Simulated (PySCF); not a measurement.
# Relativistic effects on the NMR shieldings of Rh(C5H4CCH)(CO)2 (SMILES C#C[c-]12->[Rh+]345(<-[C-]#[O+])(<-[C-]#[O+])<-[cH]([cH]->3[cH]->41)[cH]->52)

Geometry:
```tsv
atom	x (Å)	y (Å)	z (Å)
Rh1	0.033	0.535	-0.991
C2	-0.039	-0.696	0.962
C3	-0.113	-2.110	1.044
C4	-0.182	-3.317	1.147
C5	-1.140	0.220	0.888
C6	-0.634	1.564	0.949
C7	0.771	1.493	0.956
C8	1.145	0.105	0.911
H9	-0.240	-4.387	1.225
H10	-2.189	-0.069	0.894
H11	-1.236	2.470	0.962
H12	1.461	2.335	0.978
H13	2.162	-0.285	0.933
C14	1.349	0.531	-2.291
O15	2.171	0.523	-3.088
C16	-1.267	0.545	-2.306
O17	-2.081	0.544	-3.112
```

Calculated values (PySCF 2.14 with density-fitted X2C routines): GIAO shieldings, PBE0/pcSseg-1 (x2c-TZVPall-2c with s functions decontracted on Rh), isolated molecule, finite nuclei, PBE0-D3(BJ)/def2-SVP geometry.

Equivalent atoms are averaged.

Isotropic shieldings, spin-free X2C:
```
  atoms  σ (ppm)
    Rh1      675
O15/O17    -76.7
     C2     88.7
     C3    104.5
     C4     96.5
  C5/C8     91.1
  C6/C7     91.3
C14/C16    -33.5
     H9    28.15
H10/H13    25.99
H11/H12    25.83
```

Q: Give the shieldings of the two-component calculation and the changes.

A: 
| atoms | place against the nearest atom past Zn | spin change | σ, full (ppm) |
| --- | --- | --- | --- |
| Rh1 | itself | +597 | 1272 |
| O15/O17 | 2 bonds away | +2.7 | -74.0 |
| C2 | bonded | +0.7 | 89.4 |
| C3 | 2 bonds away | +0.1 | 104.6 |
| C4 | 3 bonds away | +0.6 | 97.1 |
| C5/C8 | bonded | +1.0 | 92.0 |
| C6/C7 | bonded | +0.5 | 91.8 |
| C14/C16 | bonded | +16.3 | -17.2 |
| H9 | 4 bonds away | -0.01 | 28.15 |
| H10/H13 | 2 bonds away | -0.20 | 25.79 |
| H11/H12 | 2 bonds away | -0.08 | 25.75 |

Spin change: spin–orbit X2C less spin-free X2C; at a heavy nucleus it also holds the spin-dependent field terms, which shield all compounds of the element alike (a few ppm at F already). Among H and C the largest spin change is at C14/C16 (bonded): shielded by 16.3 ppm, so its chemical shift falls against a spin-free estimate.

Q: How much does spin–orbit coupling lower the total energy, and what happens to the HOMO–LUMO gap?

A: With screened-nuclear spin–orbit coupling the energy falls by 11.3 eV, nearly all of it in the cores of the heavy atoms; the gap goes from 4.69 to 4.68 eV.

Of two timed runs behind this (inputs of 17 atoms), the shorter took 3 min of wall time and the longer 11 min, on one thread of Intel Xeon Platinum 8488C. The hosts were shared with other jobs, which can slow a run.
